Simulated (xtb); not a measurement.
Al2Cl4F2, singlet, geometry from GFN2-xTB (such geometries of metal compounds can be far from the true shape); GFN1-xTB in xtb.

Here is a job for xtb.
```
$ xtb mol.xyz --gfn 1 --grad --json

# file mol.xyz
8

Al     1.46419259    -0.01042958     0.00597718
Al    -1.46419259     0.01042958    -0.00597718
F      0.00824385     1.15836067     0.00177834
Cl     2.17412559    -0.01837223     1.88856022
Cl     2.18951229    -0.01271037    -1.87074682
F     -0.00824385    -1.15836067    -0.00177834
Cl    -2.18951229     0.01271037     1.87074682
Cl    -2.17412559     0.01837223    -1.88856022
```

Task: Write the output that xtb gives for this input, abridged.

Result: 
```
   ID    Z sym.   atoms
    1   13 Al     1, 2
    2    9 F      3, 6
    3   17 Cl     4, 5, 7, 8

           -------------------------------------------------
          |                Calculation Setup                |
           -------------------------------------------------

           -------------------------------------------------
          |                 G F N 1 - x T B                 |
           -------------------------------------------------

          ...................................................
          :                      SETUP                      :
          :.................................................:
          :  # basis functions                  68          :
          :  # atomic orbitals                  62          :
          :  # shells                           22          :
          :  # electrons                        48          :
          :  # halogen bonds                     0          :
          :  max. iterations                   250          :
          :  Hamiltonian                  GFN1-xTB          :
          :  restarted?                      false          :
          :  GBSA solvation                  false          :
          :  PC potential                    false          :
          :  electronic temp.          300.0000000     K    :
          :  accuracy                    1.0000000          :
          :  -> integral cutoff          0.2500000E+02      :
          :  -> integral neglect         0.1000000E-07      :
          :  -> SCF convergence          0.1000000E-05 Eh   :
          :  -> wf. convergence          0.2000000E-04 e    :
          :  Broyden damping             0.4000000          :
          :  net charge                          0          :
          :  unpaired electrons                  0          :
          ...................................................

 iter      E             dE          RMSdq      gap      omega  full diag
   1    -30.4076951 -0.304077E+02  0.649E+00    5.33       0.0  T
   2    -30.4257246 -0.180296E-01  0.387E+00    5.49       1.0  T
   3    -30.4257759 -0.512468E-04  0.328E-01    5.53       1.0  T
   4    -30.4265939 -0.818030E-03  0.532E-02    5.51       1.0  T
   5    -30.4266042 -0.102981E-04  0.910E-03    5.50       3.9  T
   6    -30.4266041  0.152536E-06  0.578E-03    5.50       6.1  T
   7    -30.4266043 -0.253722E-06  0.193E-05    5.50    1828.3  T
   8    -30.4266043 -0.264677E-11  0.227E-06    5.50   15557.1  T

[...]
         :: total energy             -30.365175119670 Eh    ::
[...]
        33                         -0.0611228              -1.6632
        34                         -0.0602161              -1.6386
        35                         -0.0600732              -1.6347
       ...                                ...                  ...
        62                          1.3208957              35.9434
      -------------------------------------------------------------
                  HL-Gap            0.2021723 Eh            5.5014 eV
             Fermi-level           -0.3764430 Eh          -10.2435 eV

  Mulliken/CM5 charges         n(s)   n(p)   n(d)
     1Al    0.54136  0.42351   0.802  1.002  0.655
     2Al    0.54136  0.42351   0.802  1.002  0.655
     3F    -0.35149 -0.33514   1.763  5.588  0.000
     4Cl   -0.09493 -0.04419   1.862  5.240 -0.007
     5Cl   -0.09493 -0.04419   1.862  5.240 -0.007
     6F    -0.35149 -0.33514   1.763  5.588  0.000
     7Cl   -0.09493 -0.04419   1.862  5.240 -0.007
     8Cl   -0.09493 -0.04419   1.862  5.240 -0.007

Wiberg/Mayer (AO) data.
largest (>0.10) Wiberg bond orders for each atom

 ---------------------------------------------------------------------------
     #   Z sym  total        # sym  WBO       # sym  WBO       # sym  WBO
 ---------------------------------------------------------------------------
     1  13 Al   3.817 --     5 Cl   1.355     4 Cl   1.355     6 F    0.524
                             3 F    0.524
     2  13 Al   3.817 --     7 Cl   1.355     8 Cl   1.355     3 F    0.524
                             6 F    0.524
     3   9 F    1.159 --     2 Al   0.524     1 Al   0.524
     4  17 Cl   1.485 --     1 Al   1.355
     5  17 Cl   1.485 --     1 Al   1.355
     6   9 F    1.159 --     1 Al   0.524     2 Al   0.524
     7  17 Cl   1.485 --     2 Al   1.355
     8  17 Cl   1.485 --     2 Al   1.355
 ---------------------------------------------------------------------------

Topologies differ in total number of bonds
Writing topology from bond orders to xtbtopo.mol

 dipole moment from electron density (au)
     X       Y       Z
   0.0000  -0.0000  -0.0000  total (Debye):    0.000

           -------------------------------------------------
          | TOTAL ENERGY              -30.365175119670 Eh   |
          | GRADIENT NORM               0.056517350537 Eh/α |
          | HOMO-LUMO GAP               5.501387224133 eV   |
           -------------------------------------------------

normal termination of xtb
```
